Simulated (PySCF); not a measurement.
**Stationary points of LrCl3**

All numbers come from PySCF, PBE, basis Lr Stuttgart RSC 1997 with ECP60, Cl def2-SVP (scalar-relativistic core potentials, no spin–orbit coupling, density fitting).

Relaxations began from a few typed shapes. The search is not exhaustive: other isomers or separated fragments can lie lower, and high-lying points may rest on an excited occupation.

Q: Which is the lowest minimum found?
A. singlet C3v: Lr–Cl 2.428 Å (×3); Cl–Lr–Cl 115.4° (×3)
B. singlet D3h: Lr–Cl 2.435 Å (×3); Cl–Lr–Cl 120.0° (×3)

A: A. The others lie at 1.7 (singlet D3h, a saddle point) kJ/mol above it.

Formally Lr is in oxidation state +3, d0. A d0 centre has no lone pair, yet it is C3v rather than trigonal planar: covalent bonding through the d orbitals favours lower symmetry. The polar-tensor charge on Lr, 1.71, is far below the formal one.

For the lowest minimum: stability towards spin polarisation was not tested. No spin–orbit coupling is included, which matters more the heavier the element.

Of two timed runs behind this (inputs of 4 atoms), the shorter took 33 s of wall time and the longer 68 s, on 4 threads (processor not recorded).
